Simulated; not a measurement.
Reactions of BBrH$_{3}$N (`NBBr`).

Gas-phase electronic energies from the program, PBE0-D4/def2-TZVP geometries. CBS: MP2 limit from def2 TZ/QZ plus the TZ coupled-cluster correction, frozen cores. This one scheme is used for every species. Functionals use def2-TZVPP. For Br, Se outer-core shells are correlated without core-valence functions, which leaves a few kJ/mol of doubt a bond. Scalar relativity is left out up to krypton. Each species was taken in one conformer, which may not be the lowest.

```tsv
reaction	MP2/CBS(def2) (kJ/mol)	ωB97M-V (kJ/mol)
`NBBr` + `NC=O` → `NBNC=O` + HBr	10	4
`NBBr` + `OCF` → `NBOCF` + HBr	-23	-32
`NBBr` + HCl → `ClBBr` + NH₃	47	53
`NBBr` + CH₃NH₂ → `CNBBr` + NH₃	-15	-11
`NBBr` + HBr → `BrBBr` + NH₃	52	65
`NBBr` + H₂Se → `NB[SeH]` + HBr	22	24
`NBBr` + `CBN` → `CBNBN` + HBr	12	7
`NBBr` + H₂ → `BBr` + NH₃	125	124
`NBBr` + HCl → `NBCl` + HBr	-4	-9
`NBBr` + CH₃OH → `COBBr` + NH₃	-8	-7
```

Task: Give the CCSD(T)/CBS values in the same order. (An estimate is asked.)

Result: The calculation gave: 5, -28, 50, -14, 57, 22, 8, 119, -5, -9 kJ/mol.

Largest T1 diagnostic: 0.016, for `NC=O`.

Wall-clock times of runs on species here (2 to 13 atoms): PBE0-D4/def2-TZVPP single point (21 runs), 0.05 to 5.5 s each; PBE0-D4/def2-TZVP vibrational analysis (20 runs), 0.15 s to 4.6 min each. They ran on 2 to 4 threads of various AMD EPYC and Arm Neoverse processors (where recorded). Some hosts were shared, and the program was a development build.
